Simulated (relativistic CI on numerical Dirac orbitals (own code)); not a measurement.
## Sensitivity of the levels of Rf XX to α and to the nuclear radius

Method of calculation: Dirac-Coulomb-Breit CI, KLI orbitals optimised for each configuration, derivatives by finite differences, unscaled Slater integrals, QED left out (own radial code, finite nucleus).

CI space (outside the closed core [Xe] 4f14 5d10): 5f5 6s2, 5f3 6s2 6p 7s, 5f3 6s2 7s2, 5f5 7s2. The list is cut by size and lacks configurations that can hold low levels.

With x = (α/α₀)² − 1 an excitation energy changes as ω = ω₀ + qx; K = 2q/ω₀ is the relative enhancement. Terms are leading LS components, so labels can repeat. The field-shift factor is F = δν/δ⟨r²⟩ for the transition from the lowest level.

Lowest level 5f5 6s2 6H°_5/2.

```
           Level  ω₀ (cm⁻¹)  q (cm⁻¹)      K  F (GHz/fm²)
 5f5 6s2 6H°_7/2    18465.8     23760   2.57         14.5
 5f5 6s2 6H°_5/2    24808.3     19850    1.6         13.1
 5f5 6s2 6F°_3/2    26830.2     21840   1.63         14.4
 5f5 6s2 6F°_1/2    29943.6     25860   1.73         16.9
 5f5 6s2 6H°_9/2    30953.8     33030   2.13         20.7
5f5 6s2 6H°_11/2    38295.3     32280   1.69         21.2
5f5 6s2 4M°_15/2    39083.8     19890   1.02         14.8
 5f5 6s2 6F°_7/2    39103.3     32800   1.68         21.5
5f5 6s2 6H°_13/2    42367.0     28730   1.36         19.8
 5f5 6s2 6F°_9/2    48316.6     33690   1.39         22.9
 5f5 6s2 6F°_5/2    52297.4     40570   1.55           27
5f5 6s2 4G°_11/2    55824.4     36980   1.32         25.5
 5f5 6s2 4I°_9/2    57489.1     37880   1.32         26.1
5f5 6s2 6H°_15/2    57636.2     46840   1.63         30.9
 5f5 6s2 4F°_3/2    58070.7     43920   1.51         29.4
 5f5 6s2 4P°_5/2    58498.2     33650   1.15           24
5f5 6s2 4L°_13/2    60041.9     45050    1.5         30.3
5f5 6s2 4K°_11/2    60049.4     42100    1.4         28.7
 5f5 6s2 2P°_1/2    64867.1     37450   1.15         26.7
 5f5 6s2 4G°_7/2    65946.6     45920   1.39         31.3
5f5 6s2 4M°_17/2    66170.6     43210   1.31           30
 5f5 6s2 6P°_3/2    66560.6     31620   0.95         23.8
 5f5 6s2 2G°_7/2    70959.5     34310  0.967         25.7
```

At this charge energies of transitions that change n are usually good to better than 1 %, and those within a shell (Δn = 0) to a few per cent. Terms inside the open d or f shell come out 10 to 20 % too wide with unscaled integrals.
